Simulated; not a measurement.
## Match the barriers

Saddle point of CH4Cl2Si, singlet (CH₃ClSi ([CH3][Si][Cl]) + HCl → SiCl₂ + CH₄; bonds formed: Si1–Cl4, C2–H3; bonds broken: Si1–C2, H3–Cl4), PBE0-D4/def2-TZVP structure:

Si1  (-0.179, 1.371, -0.343)
C2  (0.727, -0.424, -0.047)
H3  (-0.455, -0.084, 0.865)
Cl4  (-1.457, 0.648, 1.641)
Cl5  (-1.570, 0.681, -1.764)
H6  (1.122, -0.450, -1.070)
H7  (1.565, -0.335, 0.646)
H8  (0.247, -1.406, 0.071)
(Å)

Computed with an electronic-structure code (basis: def2-TZVPP, with def2-QZVPP for the basis limit); correlated methods freeze the cores. Extrapolation: Hartree–Fock as exp(−7.88 √X), correlation as X^−2.97. Four methods, as single points on the PBE0-D4 structures, gave these electronic barriers from the start structure: 7.4, 35.3, 73.2, 115.1 kJ/mol.

Question: The methods were, in alphabetical order, BHLYP-D4, HF, r2SCAN-D4, SPW92. Which gave which? (Judge from chemistry; the calculation decides.)

Answer: Computed: SPW92 7.4; r2SCAN-D4 35.3; BHLYP-D4 73.2; HF 115.1 kJ/mol. For comparison, CCSD(T) at an estimated basis limit (MP2 extrapolated from triple and quadruple zeta, plus CCSD(T) − MP2 in triple zeta) gives 61.8 kJ/mol.

The T1 diagnostic stays at or below 0.012. The restricted Hartree–Fock reference is unstable towards an unrestricted one at one or more of these structures.

Labels in which every atom is bracketed show which atoms are joined, not bond orders.

For scale, one of the runs: CCSD(T)/def2-TZVPP, 213 basis functions (an equivalent command: `dft run in.yaml --threads 4`). Time: 53 s of wall clock on 4 CPU threads; the host was shared. Peak host memory: 2.8 GiB.
